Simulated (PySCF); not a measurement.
## Static response to an electric field

Species: C₆H₇FSi.
SMILES with atom numbers: `[CH2:1]=[CH:2][C:3]1=[CH:4][Si@H:5]([F:6])[CH:7]=[CH:8]1` (hydrogens: H9, H10 on C1; H11 on C2; H12 on C4; H13 on Si5; H14 on C7; H15 on C8)

Geometry (GFN2-xTB, Å), atoms numbered from 1 in this order:
```xyz
15
C6H7FSi angstrom
C      2.6482   -0.2211    0.6867
C      1.7357   -0.5308   -0.2293
C      0.3250   -0.1957   -0.1919
C     -0.5358   -0.5396   -1.1761
Si    -2.2700    0.0454   -0.7539
F     -2.8524    1.1365   -1.7959
C     -1.5879    0.8169    0.8238
C     -0.2803    0.5605    0.9158
H      2.4171    0.3288    1.5829
H      3.6781   -0.5119    0.5687
H      2.0408   -1.0865   -1.1085
H     -0.2124   -1.0992   -2.0380
H     -3.3253   -0.9443   -0.6315
H     -2.1198    1.3615    1.5855
H      0.3346    0.8874    1.7398
```

Level: CAM-B3LYP/def2-SVPD (PySCF), static field, nuclei fixed, core orbitals frozen in the response. The polarisability tensor in these axes (au):

```
x   129.98  -3.19  20.05
y    -3.19  67.58  10.91
z    20.05  10.91  87.34
```

Problem. Give the principal values, the mean and the anisotropy Δα = √{½[(α1 − α2)² + (α2 − α3)² + (α1 − α3)²]}.

Solution. Principal values 60.71, 86.25 and 137.94 au; mean 94.97 au = 14.07 Å³ = 15.66 × 10⁻⁴⁰ C²·m²/J; Δα = 68.16 au (72 % of the mean).

Problem. What is the dipole moment, and where does it point?

Solution. (1.40, -1.04, 1.35) D, 2.20 D in size, pointing from the negative to the positive side. Measured along this direction, the outermost atoms are F6 at the negative end and H10 at the positive end.

Problem. Find the Langevin capture rate constant for O2+ (31.990 u) meeting this molecule (126.030 u), k = 2.342 × 10⁻⁹ cm³/s × √(α in Å³ / reduced mass in u).

Solution. The reduced mass is 25.51 u, so k = 1.74 × 10⁻⁹ cm³/s. The formula leaves out the permanent dipole, which adds to the capture rate.

Problem. Give the principal axes and the span of the nuclei along them.

Solution. Largest value along (0.93, 0.02, 0.37), where the nuclei span 6.95 Å; middle along (-0.32, 0.52, 0.79), 4.76 Å; least along (0.18, 0.86, -0.49), 2.43 Å. The response follows the extents in order.

Problem. What molar refraction does this α imply?

Solution. Lorentz–Lorenz: R = (4π/3)N_A α = 2.5225 cm³/(mol·Å³) × 14.07 Å³ = 35.5 cm³/mol, in the limit of long wavelengths.

Problem. In a dilute gas of rigid molecules at 400 K, how does the orientational term μ²/3kT compare with the electronic polarisability?

Solution. In Gaussian units μ²/3kT = 29.33 Å³ against 14.07 Å³, a ratio of 2.08; the Debye molar polarisation (4π/3)N_A(α + μ²/3kT) is 109.5 cm³/mol, leaving out the vibrational part.

The structure is a single GFN2-xTB conformer in the gas phase; no vibrational or solvent corrections.

Run time: the TDDFT CAM-B3LYP/def2-SVPD run behind this (15 atoms in its input) needed 89 s (wall time) on one thread of Arm Neoverse N1, with a peak memory of 1 GiB. The host was shared with other jobs.
